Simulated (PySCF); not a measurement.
The same groups moved round the core (azulene hydroxy+boryl). All species are isolated molecules in the gas phase. One relaxed conformer stands for each flexible species; it need not be the lowest. Strings in code marks are SMILES.

Excitations are Tamm–Dancoff values on a coarser integration grid. The basis has no diffuse functions, so Rydberg states are missing or too high.

A: `Bc1ccc2cc(O)cc-2cc1`
B: `Bc1cc(O)cc2cccc-2c1`
C: `c12cccc-2cccc(O)c1B`
D: `Bc1ccc2cccc-2cc1O`
E: `Bc1c(O)cc2cccccc1-2`
F: `c1c2-c(cc(B)c2)ccc(c1)O`

**Question.** Order them by T1 excitation (TDA) (lowest first) at the level PySCF with ωB97X-D3(BJ)/def2-TZVP // PBE0-D3(BJ)/def2-SVP.

**Answer.** D (1.31 eV), B (1.74 eV), C (1.83 eV), A (1.97 eV), F (2.07 eV), E (2.39 eV)
